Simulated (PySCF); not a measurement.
# Np⁶⁵⁺: ionisation energy

Np⁶⁵⁺ [Ar] 3d10 (1S) → Np⁶⁶⁺ [Ar] 3d9 (2D), as a difference of total energies. All numbers are calculated (PySCF 2.14, the spin-free X2C one-electron Hamiltonian (Gaussian nucleus), in an uncontracted even-tempered set (17 s from 20 bohr⁻², ratio 2.5; 13 p from 26 bohr⁻², ratio 2.5; 7 d from 26 bohr⁻², ratio 2.5; 4 f from 100 bohr⁻², ratio 2.7; 3 g from 150 bohr⁻², ratio 2.7)). Correlated levels: outer shells: [Ne] frozen; virtual orbitals above 40 to 60 times the deepest correlated orbital energy dropped. The calculations carry no spin-orbit coupling.

```tsv
method	ionisation energy (eV)
UHF	7693.1
MP2 (outer shells)	7694.8
SCS-MP2 (outer shells)	7694.5
CCSD (outer shells)	7694.7
CCSD(T) (outer shells)	7694.7
```

Breit and QED terms and the two-electron picture change are absent.

The reference lies between the lowest fine-structure levels, while these numbers refer to the centres of the terms.

For comparison: 7610 ± 30 eV (theoretical estimate listed by NIST; NIST Atomic Spectra Database, ionization energies).
